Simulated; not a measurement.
Species: Fm. Configuration: [Rn] 5f12 7s2 (the NIST ground configuration). Method: scalar-relativistic Kohn-Sham, PBE, spin-polarised, spherical densities, finite nucleus; open shells are filled with parallel spins first (spin-orbit coupling, left out, can overturn this in heavy ions); Fermi nuclear charge, rms radius 5.89 fm (estimated from 0.836 A^(1/3) + 0.57 fm); computed with a radial shooting solver on a logarithmic mesh with Libxc functionals. Some entries of the table are withheld. Estimate them.

| orbital | occ. | eigenvalue (hartree) | <r> (bohr) |
|---|---|---|---|
| 1s down | 1 | -5238.956 | 0.01200 |
| 1s up | 1 | -5238.956 | 0.01200 |
| 2s up | 1 | -1012.368 | 0.05032 |
| 2s down | 1 | -1012.368 | 0.05032 |
| 2p up | 3 | -813.8483 | 0.04811 |
| 2p down | 3 | -813.8480 | 0.04811 |
| 3s up | 1 | -262.2160 | 0.1301 |
| 3s down | 1 | -262.2056 | 0.1301 |
| 3p up | 3 | -208.1372 | 0.1364 |
| 3p down | 3 | -208.1261 | 0.1364 |
| 3d up | 5 | -167.0854 | 0.1247 |
| 3d down | 5 | -167.0766 | 0.1246 |
| 4s up | 1 | -69.88494 | 0.2794 |
| 4s down | 1 | -69.87840 | 0.2794 |
| 4p up | 3 | -52.27917 | 0.3047 |
| 4p down | 3 | -52.27382 | 0.3047 |
| 4d up | 5 | -36.63822 | 0.3149 |
| 4d down | 5 | -36.63218 | 0.3149 |
| 4f up | 7 | -20.82162 | 0.3047 |
| 4f down | 7 | -20.81182 | 0.3046 |
| 5s up | 1 | -16.02806 | 0.5671 |
| 5s down | 1 | -15.99750 | 0.5667 |
| 5p up | 3 | -10.38785 | 0.6435 |
| 5p down | 3 | -10.34897 | 0.6430 |
| 5d up | 5 | -5.03904 | 0.7434 |
| 5d down | 5 | -4.99427 | 0.7430 |
| 6s up | 1 | -2.21547 | 1.251 |
| 6s down | 1 | -2.17719 | 1.255 |
| 6p up | 3 | -0.92858 | 1.605 |
| 6p down | 3 | -0.90255 | 1.616 |
| 5f up | 7 | (1) | 1.116 |
| 5f down | 5 | (2) | 1.133 |
| 7s up | 1 | -0.14982 | 3.840 |
| 7s down | 1 | -0.14679 | 3.878 |
| 7p up | 0 | -0.03105 | 6.362 |
| 7p down | 0 | -0.03055 | 6.432 |
| 6d up | 0 | (3) | 4.163 |
| 6d down | 0 | (4) | 4.428 |

Answer. 
(1) 5f up eigenvalue (hartree): -0.20375
(2) 5f down eigenvalue (hartree): -0.16193
(3) 6d up eigenvalue (hartree): -0.02080
(4) 6d down eigenvalue (hartree): -0.01660

Run time: the calculation behind this took 0.37 s of wall time on one thread of Arm Neoverse V2. The host was shared, so the time is rough.
